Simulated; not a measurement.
Results of a calculation; reference values are marked as such.
Task: All-electron atom: U XL in [Kr] 4d10 4f7. Level of theory: Dirac Kohn-Sham, LB94 model potential, spin-unpolarised, spherical densities, finite nucleus; open shells fill j = l - 1/2 first; Fermi nuclear charge, rms radius 5.8571 fm (a radial shooting solver on a logarithmic mesh with Libxc functionals).

Spin-orbit splittings of the eigenvalues, e(l+1/2) - e(l-1/2), with zeta = 2 splitting/(2l+1) and mean radii in bohr:

shell  occ.  splitting (eV)  zeta (eV)  <r> j=l-1/2  <r> j=l+1/2
2p        6            3857       2571      0.04564      0.05588
3p        6           894.7      596.4       0.1375       0.1555
3d       10           182.2      72.86       0.1341       0.1394
4p        6               ?          ?       0.3066       0.3383
4d       10           49.53      19.81       0.3294       0.3383
4f        7           14.37      4.105       0.3132       0.3171
5p        0           96.82      64.55       0.5687       0.6105

Estimate the 4p splitting.

Result: 254.8 eV (zeta = 169.9 eV).

Timing: the calculation behind this needed 0.25 s of wall time on one thread (processor not recorded).
